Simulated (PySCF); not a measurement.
Zero-point energy (kcal/mol) of eight silicon and germanium compounds: PBE-D3(BJ) beside B3LYP-D3(BJ), computed with PySCF for isolated molecules in the bases named; differences from unrounded values. The eight are the first of their class met in an unordered collection, after screening for sound electronic states; none was chosen by its value. Each level has its own optimised geometry.

| molecule | basis | B3LYP-D3(BJ) | PBE-D3(BJ) | difference |
|---|---|---|---|---|
| ethenoxy(methyl)silane (C3H8OSi), SMILES [SiH2](C)OC=C | def2-SVP | 63.20 | 61.45 | -1.75 |
| CH6ClNO2Si, SMILES Cl[Si](CN)(O)O | def2-SVP | 53.48 | 52.10 | -1.38 |
| C3H13NSi2, SMILES CC(C)N([SiH3])[SiH3] | def2-SVP | 94.79 | 91.95 | -2.83 |
| C4H10OSi, SMILES CC1([SiH2]O)CC1 | def2-SVP | 81.78 | 79.58 | -2.21 |
| 1-hydroxysiletane (C3H8OSi), SMILES O[SiH]1CCC1 | def2-SVP | 65.37 | 63.70 | -1.67 |
| Si(H)(Cl)(OH)(OMe) (CH5ClO2Si), SMILES CO[SiH](O)Cl | def2-SVP | 42.30 | 41.10 | -1.20 |
| CH₅FOSi₂, SMILES F[Si@H]1CO[SiH2]1 | def2-SVP | 37.90 | 36.67 | -1.23 |
| C3H9ClOSi, SMILES O(C)C[Si@H](C)Cl | def2-SVP | 73.35 | 71.31 | -2.04 |

PBE-D3(BJ) lies below B3LYP-D3(BJ) in 8 and above it in 0 of the eight; the mean signed difference is -1.79 and the largest -2.83 kcal/mol.
